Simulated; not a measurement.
Input (CCSD(T)/aug-cc-pV(D+d)Z):
A basis named .json is the Basis Set Exchange file of that set.

Input:
```yaml
crystal:
  periodic: [false, false, false]
  atoms:
    - {symbol: Al, position_ang: [1.04668160, 0.24044427, 0.15282659]}
    - {symbol: Cl, position_ang: [-0.52137777, 1.19312956, -1.25033127]}
    - {symbol: Cl, position_ang: [-0.27902580, -1.37699871, 1.13346388]}
basis:
  gaussian:
    orbitals: aug-cc-pV_D+d_Z.json
total_charge: -1
magnetization: {spin_polarized: false}
correlation: {method: ccsd_t, electrons: outside_noble_gas}
output: {forces: true}
```

End of the output:

```
mean field evaluation 1: about -31594.9852 eV, gradient 8.2e0 eV
mean field evaluation 2: about -31595.0533 eV, gradient 8.6e0 eV
mean field evaluation 4: about -31595.4024 eV, gradient 1.2e0 eV
mean field evaluation 8: about -31595.4196 eV, gradient 1.4e-4 eV
mean field evaluation 16: about -31594.9850 eV, gradient 8.2e0 eV
mean field evaluation 32: about -31595.4196 eV, gradient 1.2e-6 eV
mean field -31595.41962908 eV, -1161.1102552242 hartree, gradient 1.2e-6 eV, S^2 0.000000; 1 other end points of the search recorded, 0 dependent functions left out; unrestricted orbitals would lower it
15 core orbitals not correlated
reference -31595.41962908 eV, -1161.1102552242 hartree; 9, 9 occupied and 72, 72 virtual orbitals, 942 factors
densities: 0.39 GiB planned
second order -9.98027225 eV of doubles, -0.00000000 eV of singles
coupled cluster: 0.28 GiB planned
cycle   1  -10.63140773 eV  change   -6.5e-1 eV  update   8.0e-2
cycle   2  -10.87743363 eV  change   -2.5e-1 eV  update   2.9e-2
cycle   3  -10.92422378 eV  change   -4.7e-2 eV  update   1.3e-2
cycle   4  -10.91977690 eV  change    4.4e-3 eV  update   4.2e-3
cycle   5  -10.91830984 eV  change    1.5e-3 eV  update   1.4e-3
cycle   6  -10.91847732 eV  change   -1.7e-4 eV  update   5.9e-4
cycle   7  -10.91857861 eV  change   -1.0e-4 eV  update   1.9e-4
cycle   8  -10.91861418 eV  change   -3.6e-5 eV  update   6.9e-5
cycle   9  -10.91861859 eV  change   -4.4e-6 eV  update   2.2e-5
cycle  10  -10.91861429 eV  change    4.3e-6 eV  update   7.0e-6
cycle  11  -10.91861345 eV  change    8.4e-7 eV  update   2.5e-6
perturbative correction -0.35007087 eV, -0.0128648673 hartree
the calculation of the forces begins
Total energy: -31606.68831341 eV, -1161.5243717348 hartree
Atom 0 at     1.046682     0.240444     0.152827 Å, force     0.171840     0.039475     0.025090 eV/Å
Atom 1 at    -0.521378     1.193130    -1.250331 Å, force    -0.093588     0.061582    -0.087970 eV/Å
Atom 2 at    -0.279026    -1.376999     1.133464 Å, force    -0.078252    -0.101058     0.062879 eV/Å
Dipole moment:    -0.174744    -0.040142    -0.025514 e Å
```
